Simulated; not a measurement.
Correlation energies from several functionals, in hartree. Species: Sr+ [Kr] 5s1; At55+ [Ar] 3d10 4s2; Lu+ [Xe] 4f14 6s2; Tc20+ [Ar] 3d5; Mo+ [Kr] 4d5. Method: non-relativistic Kohn-Sham, exchange-only PBE, spin-polarised, spherical densities, point nucleus; computed with a radial shooting solver on a logarithmic mesh with Libxc functionals. Every spin shell is full or empty, so the densities are truly spherical. Functionals are evaluated on that one density, not self-consistently.

| functional | Sr+ | At55+ | Lu+ | Tc20+ | Mo+ |
|---|---|---|---|---|---|
| PW92 | -3.4014 | -3.9320 | -7.1814 | -2.4897 | -3.7951 |
| PZ | -3.3994 | -3.9470 | -7.1856 | -2.4788 | -3.7879 |
| Chachiyo | -3.3538 | -3.9104 | -7.0999 | -2.4514 | -3.7392 |
| PBE | -1.8237 | -1.7391 | -4.1634 | -1.1613 | -2.0702 |
| PBEsol | -2.0840 | -2.0122 | -4.6763 | -1.3446 | -2.3547 |
| P86 | -2.0787 | -2.3370 | -4.6947 | -1.4166 | -2.3465 |
| PW91 | -1.9800 | -2.0045 | -4.4760 | -1.3064 | -2.2435 |
| OP (B88) | -1.7449 | -1.6813 | -3.6768 | -1.1625 | -1.9286 |
| TPSS | -1.8253 | -1.7437 | -4.1641 | -1.1664 | -2.0692 |
| r2SCAN | -1.8410 | -1.7746 | -4.2511 | -1.1630 | -2.0847 |

Run times: 5 timed runs behind this took 0.14 to 0.3 s of wall time each (median 0.19 s), on one thread (processor not recorded).
